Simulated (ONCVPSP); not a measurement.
# PBE ONCV dataset for neptunium, scalar-relativistic all-electron reference.

- Element: Np
- Generator: ONCVPSP 4.0.1
- Type: optimised norm-conserving Vanderbilt (ONCV)
- Functional: PBE
- Relativity: scalar-relativistic
- Frozen core: [Xe] 4f14 5d10
- Valence charge: 15
- Reference configuration: 5f4 6s2 6p6 (charge +3)
- Partial waves: 6s: rc 2.30 bohr, ncon 5, nbas 8, qcut 6.9 1/bohr, 2 projectors, debl 2.7 Ha; 6p: rc 2.20 bohr, ncon 4, nbas 7, qcut 7.7 1/bohr, 2 projectors, debl 1.6 Ha; d scattering state at 0.25 Ha: rc 1.80 bohr, ncon 4, nbas 8, qcut 5.5 1/bohr, 1 projector; 5f: rc 1.20 bohr, ncon 4, nbas 8, qcut 8.1 1/bohr, 2 projectors, debl 1.4 Ha
- Local potential: polynomial inside 0.90 bohr (lpopt 5, dvloc0 -1 Ha)
- Core correction: Teter function, fcfact 3.25, rcfact 1

All-electron outer shells of the reference configuration (PBE, scalar-relativistic, ld1.x):

```
shell  level (eV)  outermost node (bohr)  outermost maximum (bohr)
   6p      -46.65                   0.87                      1.58
   5f      -27.07                   0.43                      1.02
```

**Question.** Is a potential produced?

**Answer.** No. ONCVPSP 4.0.1 stopped with "ERROR pspot: first pseudo wave function has node, program will stop": the optimised pseudo-wave of the first projector has a node, so the radial equation cannot be inverted for a potential. It happened in the s channel.

The ONCVPSP run behind this lasted 0.33 s of wall time on one thread (processor not recorded).
